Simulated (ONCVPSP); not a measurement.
**Building the ONCV potential for francium (Fr) (PBEsol, scalar-relativistic).**

Fr (Z = 87), optimised norm-conserving Vanderbilt (ONCV), made with ONCVPSP 4.0.1 (PBEsol, scalar-relativistic). Core [Xe] 4f14 5d10, reference 6s2 6p6 (charge +1). Waves: 6s: rc 2.80 bohr, ncon 4, nbas 8, qcut 5.2 1/bohr, 1 projector; 6p: rc 2.50 bohr, ncon 4, nbas 8, qcut 3.6 1/bohr, 3 projectors, debl 2 Ha; d scattering state at 0.14 Ha: rc 2.30 bohr, ncon 3, nbas 7, qcut 4.1 1/bohr, 2 projectors, debl 1.1 Ha. Local part: polynomial inside 2.25 bohr (lpopt 5, dvloc0 0 Ha). Core correction: Teter function, fcfact 5.25, rcfact 1.75.

In the d channel the program set the typed energies aside and used 0.050, 1.150 Ha.

Poles of the logarithmic derivatives, all-electron (AE) and pseudo (PS). s: poles at -1.1, 2.2 (AE) and -1.1, 0.7, 2.7 (PS) Ha. p: poles at 0.1, 4.7 (AE) and 0.1, 4.7 (PS) Ha. d: poles at -2.3, 2.1 (AE) and 2.1, 4.7 (PS) Ha. Test radii: s 2.85, p 2.54, d 2.34 bohr.

- Cutoffs needed: 7.8 Ha and 26 Ha (the cutoffs (Ha) at which the residual kinetic energy of the hardest occupied pseudo-wave falls to 1 and 0.1 mHa per electron) The cutoffs count occupied waves only; projector 2 of the d channel, the hardest unoccupied one, needs 37 Ha at the loose tolerance.
- Ghost test: no bound ghost flagged; no localised positive-energy state flagged
- Largest excitation error: +283 meV (all-electron minus pseudo) for 6s2 6p5 7s1, out of 4 test configurations
- rms error of d²Exc/dni dnj: 7.64 mHa without and 5.63 mHa with the model core

The ONCVPSP run behind this took 4.1 s of wall time on one thread (processor not recorded).
